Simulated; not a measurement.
Reactions of FGeH7Si2 (`F[SiH2][GeH2][SiH3]`).

Computed with an electronic-structure code on PBE0-D4/def2-TZVP structures; ΔE is electronic, products minus reactants. CCSD(T)/CBS is the MP2 limit (def2-TZVPP, def2-QZVPP) plus CCSD(T) − MP2 in def2-TZVPP, frozen cores. This one scheme is used for every species. For Ge outer-core shells are correlated without core-valence functions, which leaves a few kJ/mol of doubt a bond. Scalar relativity is left out up to krypton. Each species was taken in one conformer, which may not be the lowest. Close contacts that the SMILES don't draw, and that count in the energies: S···Al 2.54 Å in `[AlH2][O]CS`; S···Al 2.50 Å in `[AlH2][O]CS[SiH3]`.

Problem. Order these by ΔE at CCSD(T)/CBS, lowest first. (An estimate is asked.)
A. `F[SiH2][GeH2][SiH3]` → `F[SiH2][GeH3]` + `[SiH2]`
B. `F[SiH2][GeH2][SiH3]` + `[SiH3][GeH3]` → `[SiH3][GeH2][SiH2][SiH2][GeH3]` + H–F
C. `F[SiH2][GeH2][SiH3]` + `[GeH3][SiH2][GeH3]` → `[SiH3][GeH2][SiH2][GeH2][SiH2][GeH3]` + H–F
D. `F[SiH2][GeH2][SiH3]` + NH₃ → `[NH2][GeH2][SiH2]F` + SiH₄
E. `F[SiH2][GeH2][SiH3]` + H₂ → `F[SiH2][GeH3]` + SiH₄
F. `F[SiH2][GeH2][SiH3]` + `O[Si]1(Cl)CO1` → `[SiH3]O[Si]1(Cl)CO1` + `F[SiH2][GeH3]`
G. `F[SiH2][GeH2][SiH3]` + `[AlH2][O]CS` → `[AlH2][O]CS[SiH3]` + `F[SiH2][GeH3]`

Solution. F (-0.81 eV), G (-0.34 eV), E (+0.04 eV), D (+0.35 eV), C (+0.83 eV), B (+1.02 eV), A (+2.70 eV).

Largest T1 diagnostic: 0.014, for `[SiH2]`.

Wall-clock times of runs on species here (2 to 20 atoms): CCSD(T)/def2-QZVPP single point (5 runs), 0.15 to 12 s each on 2 threads; CCSD(T)/def2-TZVPP single point (16 runs), 0.1 s to 5 min each on 2 to 6 threads, plus one NVIDIA H100 GPU for 2 of the runs. They ran on various AMD EPYC, Arm Neoverse and Intel Xeon processors (where recorded). Some hosts and some GPUs were shared with other jobs. The program was a development build.
